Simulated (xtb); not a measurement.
The aim was a calculation of FIn (SMILES [F][In]), singlet, geometry from GFN2-xTB (such geometries of metal compounds can be far from the true shape) with GFN2-xTB with ALPB(water) run with xtb.

The xtb input:
```
$ xtb mol.xyz --gfn 2 --chrg 0 --uhf 0 --alpb water --json

# file mol.xyz
2
In   -0.00000000   -0.00000000   -0.31421463
F     0.00000000    0.00000000    1.71072408
```

Output, abridged:

```
########################################################################
[ERROR] Program stopped due to fatal error
-2- reading geometry input 'mol.xyz' failed
-1- Error: Atom number missmatch in xyz file
 --> mol.xyz:1:1
  |
1 | 2
  | ^ found 1 atoms in input
  |
########################################################################
```

Task: Why isn't this the intended calculation, and what should change?

Result: The XYZ file lacks its comment line. The program stops before any SCF cycle: `-1- Error: Atom number missmatch in xyz file`. Mend: add the second line.
```diff
 2
+
```
The mended run converges to -6.08109 Eh.
